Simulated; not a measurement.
Ac2+, configuration [Rn] 7p1 (not the ground configuration). Method: non-relativistic Kohn-Sham, TPSS, spin-polarised, spherical densities, point nucleus; open shells are filled with parallel spins first (spin-orbit coupling, left out, can overturn this in heavy ions); meta-GGA in the generalised Kohn-Sham scheme; relativity is left out, which matters for an element this heavy; computed with a radial shooting solver on a logarithmic mesh with Libxc functionals.

Unscreened Slater integrals over Kohn-Sham orbitals (hartree). They are taken over the spin-up orbitals.

integral,value
"F0(7p,7p)",0.18976
"F2(7p,7p)",0.10833
"F0(7p,6p)",0.23273
"F2(7p,6p)",0.063451
"G0(7p,6p)",0.010663
"G2(7p,6p)",0.015197
"F0(7p,6s)",0.23531
"G1(7p,6s)",0.017067
"F0(7p,5d)",0.24553
"F2(7p,5d)",0.029866
"G1(7p,5d)",0.0059003
"G3(7p,5d)",0.0061708
"F0(6p,6p)",0.45277
"F2(6p,6p)",0.25017
"F0(6p,6s)",0.47546
"G1(6p,6s)",0.32784
"F0(6p,5d)",0.55273
"F2(6p,5d)",0.17818
"G1(6p,5d)",0.048754
"G3(6p,5d)",0.048011
"F0(6s,6s)",0.50330
"F0(6s,5d)",0.60405
"G2(6s,5d)",0.070637
"F0(5d,5d)",0.94581
"F2(5d,5d)",0.50325
"F4(5d,5d)",0.34257

Derived for the open shells (J is the average intra-shell exchange parameter used in DFT+U). 7p: J = F2/5 = 0.02167 hartree.

Run time: the calculation behind this needed 0.19 s of wall time on one thread (processor not recorded).
